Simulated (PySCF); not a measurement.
C4H7NSi.
Cartesian coordinates in Å at the PBE0-D3(BJ)/def2-SVP level; atoms count from 1:
```xyz
13
C4H7NSi angstrom
N      2.2682    0.3671   -0.4055
Si     0.8153    0.1613    0.5096
C     -0.5731    1.3119   -0.0090
C     -1.6577    0.5477   -0.2464
C     -1.4939   -0.9208   -0.0918
C     -0.2725   -1.3617    0.2701
H      3.1267   -0.0550   -0.0701
H      2.2250    0.3340   -1.4184
H      1.2120    0.2951    1.9457
H     -0.5928    2.4004   -0.0933
H     -2.6335    0.9520   -0.5402
H     -2.3533   -1.5781   -0.2691
H     -0.0607   -2.4235    0.4170
```

Jobs on this species (13 atoms, 52 electrons) with PySCF (density fitting). Hardware of each: one thread of an Arm Neoverse N1 (shared host). Times come from a shared host and carry two figures at best. Peak memory is the resident size of the whole Python process, interpreter and libraries included.

```
                level and settings                                                                          work  basis functions  SCF cycles  wall time  peak memory
PBE0-D3(BJ)/def2-SVP, grid level 1                  geometry optimisation from a GFN2-xTB start shaken at random              123           ?          ?            ?
                     B3LYP/cc-pVTZ  spin–spin couplings from 13 perturbed nuclei, spin–dipole term for 2 of them              282          14    1.7 min      1.1 GiB
                      B3LYP/6-31G*  spin–spin couplings from 13 perturbed nuclei, spin–dipole term for 2 of them              102          14       24 s     0.58 GiB
```

**Question.** Fill in the missing figures.

**Answer.** 
- PBE0-D3(BJ)/def2-SVP, grid level 1; geometry optimisation from a GFN2-xTB start shaken at random: 85 s, 0.52 GiB, 62 SCF cycles

**Question.** What do all jobs in the table cost together?

**Answer.** About 3.5 min; the longest takes about 48 % of that, and about 4.2 times as long as the shortest.
